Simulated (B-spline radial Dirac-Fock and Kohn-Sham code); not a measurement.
# Internal conversion coefficients of Mc at 350 keV

Z = 115 (moscovium), transition energy 350 keV. Method: a Dirac-Hartree-Slater potential of the neutral atom with a Latter tail (no hole, which puts coefficients of high multipoles low close above an edge), finite nucleus with surface currents. Computed with an atomic code on a B-spline grid. Subshells that would emit electrons below 1 keV are left out.

```tsv
subshell	electron energy (keV)	E1	E3	M1	M2	M5
K	143.39	0.0357	0.190	4.20	6.65	10.3
L1	307.33	0.00580	0.433	0.947	2.84	61.6
L2	308.22	0.00349	2.23	0.230	0.630	24.0
L3	320.98	0.00110	0.248	0.00136	0.194	113
M1	338.45	0.00140	0.146	0.236	0.783	24.3
M2	338.93	0.000894	0.698	0.0646	0.192	9.34
M3	342.03	0.000317	0.0819	0.000412	0.0637	46.1
M4	342.83	1.48e-05	0.00273	1.94e-05	0.00157	1.67
M5	343.34	1.40e-05	0.00269	9.45e-06	4.51e-05	2.53
total		0.0498	4.43	5.81	11.8	331
```

Question: For a pure M2 transition, what fraction of decays emits a photon?

Answer: 1/(1 + α) = 0.0782 with the total α = 11.8; the total includes the outer subshells that are not listed.
